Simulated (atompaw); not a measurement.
**Plane-wave convergence, PAW (atompaw) potential for Gd**

atompaw 4.2.0.5 input, output lines left out:

```
Gd 64
GGA-PBE scalarrelativistic loggrid 2001 logderivrange -3 5 201
6 6 5 4 0 0
6 0 0
6 1 0
5 2 1
4 3 7
0 0 0
c
c
c
c
c
v
c
c
c
c
v
c
c
v
c
2
3.00 2.35 2.50 2.60
y
-0.75
n
y
-0.5
n
y
0.6
n
custom polynom2 7 10 vanderbiltortho sinc
3 1 troulliermartins
2.50
3.00
3.00
3.00
3.00
3.00
```

The pseudo-atom Hamiltonian at the reference potential is diagonalised in spherical Bessel functions j_l(qr) that vanish at 20 bohr, with q² up to the cutoff. All-electron valence levels (Ry): 6s -1.1048, 6p -0.7887, 5d -1.1155.

Task: How do the lowest levels (Ry) of each channel move with the cutoff, and are there ghosts?

Result:

```tsv
cutoff (Ry)	s #1	s #2	p #1	p #2	d #1	d #2	f #1	f #2	Σ f·Δε (mRy)
8	-2.8836	-1.1002	-2.5714	-0.7872	-1.0924	-0.4168	-0.3190	-0.1760	23.1
10	-3.7253	-1.1030	-2.6484	-0.7881	-1.1060	-0.4204	-0.3192	-0.1762	9.5
12	-4.5466	-1.1039	-2.7106	-0.7884	-1.1120	-0.4221	-0.3193	-0.1763	3.5
15	-4.7817	-1.1039	-2.7861	-0.7884	-1.1129	-0.4225	-0.3195	-0.1764	2.6
18	-4.8542	-1.1042	-2.8164	-0.7885	-1.1136	-0.4225	-0.3196	-0.1765	2.0
21	-5.0342	-1.1045	-2.8301	-0.7886	-1.1146	-0.4227	-0.3198	-0.1766	1.0
25	-5.1285	-1.1046	-2.8349	-0.7886	-1.1150	-0.4227	-0.3199	-0.1767	0.6
30	-5.1530	-1.1046	-2.8353	-0.7886	-1.1150	-0.4227	-0.3199	-0.1767	0.5
400	-5.4756	-1.1048	-2.8357	-0.7887	-1.1156	-0.4229	-0.3199	-0.1767	0.0
```

Result: ghost states, extra bound levels that the all-electron valence spectrum of the same l lacks: s at -74.5 eV, p at -38.6 eV (a true bound ghost makes a file unfit for plane-wave use); 10 mRy is reached at 10 Ry and 1 mRy at 21 Ry.

Run time: the atompaw run behind this needed 5 s on one thread (processor not recorded).
